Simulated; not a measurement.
A made-up structure of CH5B2Cl, singlet:

```
9
angstrom
C 0.1445 0.5966 -0.8735
B 0.1373 -0.6101 -0.1609
B 0.0265 -0.3626 1.2354
Cl -1.6807 -0.1437 1.7673
H 0.7674 0.3376 -1.6179
H 0.4245 1.6401 -0.4069
H -0.9837 0.6730 -1.2125
H 0.1455 -1.8068 -0.6660
H 1.0187 -0.3241 1.9351
```

It is relaxed with PBE-D4/def2-SVP and then PBE0-D4/def2-TZVP. Atoms count as bonded within 1.22 times the sum of their covalent radii (H–H: 0.88 Å). The end point is not checked to be a true minimum.

Question: Does its bonding change? (A judgement: the text doesn't fix the answer.)

Answer: Computed: No: no bond forms or breaks.

Where it ends: The first stage lowers the energy by 2.21 eV in 11 steps. It ends as CH₅B₂Cl ([CH3][BH][BH][Cl]):
```xyz
9
angstrom
C 0.1754 0.6490 -1.1118
B 0.1229 -0.5662 -0.1377
B -0.0269 -0.4531 1.5147
Cl -1.6333 -0.3135 2.2079
H 0.7884 0.4719 -1.9986
H 0.4285 1.6129 -0.6685
H -0.8586 0.7330 -1.4860
H 0.1307 -1.6687 -0.6241
H 0.8730 -0.4654 2.3041
```

Labels in which every atom is bracketed show which atoms are joined, not bond orders.

For scale, one of the runs: PBE0-D4/def2-TZVP relaxation, 160 basis functions, launched by `dft run in.yaml --threads 2 --pin off --events-out ev --progress --plain --max-ram 4352MiB`. Hardware: 2 CPU threads of an Arm Neoverse V1, shared host. Wall time about 29 s.
